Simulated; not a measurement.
A nudged elastic band was laid between two geometries of CH5BrGe (8 atoms, charge 0, multiplicity 1).

These are results of an electronic-structure code, RKS PBE-D4/def2-SVP, not measurements.

| Property | Result |
| --- | --- |
| movable images | 5 |
| climbing image | yes |
| spring | 5.0 eV/Å² |
| optimiser | quadratic models (default) |
| start path | through a guess of the saddle point |
| force threshold | 0.05 eV/Å |
| iteration limit | 60 |
| end points | relaxed |

Initial state:

```xyz
8
Properties=species:S:1:pos:R:3
Ge -0.335 -0.644 -0.513
Br 1.458 -1.009 -1.973
C 0.183 0.769 0.739
H 1.090 0.465 1.295
H -1.546 -0.239 -1.393
H -0.605 -1.995 0.201
H -0.641 0.951 1.459
H 0.395 1.703 0.186
```

Final state:

```xyz
8
Properties=species:S:1:pos:R:3
Ge -1.245 -0.526 -0.126
Br 2.864 -0.177 -0.835
C -0.102 0.674 0.571
H 1.490 0.068 -0.305
H -1.896 -0.319 -1.505
H -1.424 -1.927 0.489
H 0.329 0.523 1.573
H -0.017 1.683 0.139
```

**Question.** Which bonds break or form, and what moves?

**Answer.** Bonds broken: Ge1–Br2, C3–H4. Bonds formed: Br2–H4. CH5BrGe becomes BrH + CH4Ge.

**Question.** What energy profile does the band end with?

**Answer.** The run converged. The highest image is number 5 of 0 to 6, 281.0 kJ/mol above the first end and 7.1 kJ/mol above the last; the last end lies 273.9 kJ/mol above the first. Neighbouring images differ by up to 1.6 eV, so the band resolves the path poorly. A vibrational analysis at the climbing image gives one clearly imaginary mode, 204i cm⁻¹: a first-order saddle point. The orbitals stay closed-shell, which can raise the energy where a bond breaks towards radicals; this wasn't checked here.

```csv
image,path coordinate (Å),energy (kJ/mol),Ge1–Br2 (Å),C3–H4 (Å),Br2–H4 (Å)
0,0.00,0.0,2.34,1.11,3.60
1,0.72,1.9,2.34,1.11,3.39
2,1.43,4.2,2.34,1.11,3.23
3,2.15,42.0,2.44,1.10,2.46
4,2.86,193.2,3.04,1.12,2.08
5,3.58,281.0,3.71,1.28,1.81
6,4.40,273.9,4.18,1.92,1.49
```

**Question.** What is the geometry of the highest image?

**Answer.** 
```xyz
8
Properties=species:S:1:pos:R:3
Ge -1.111 -0.517 -0.179
Br 2.512 -0.466 -0.965
C 0.086 0.693 0.560
H 1.133 0.262 -0.040
H -1.653 -0.323 -1.611
H -1.205 -1.964 0.350
H 0.278 0.574 1.641
H -0.040 1.743 0.245
```

The band took 16 iterations and about 4 core-minutes.

Time of the run: 2.1 min on 2 threads of Arm Neoverse V1, on a shared host, peak memory 0.31 GiB.
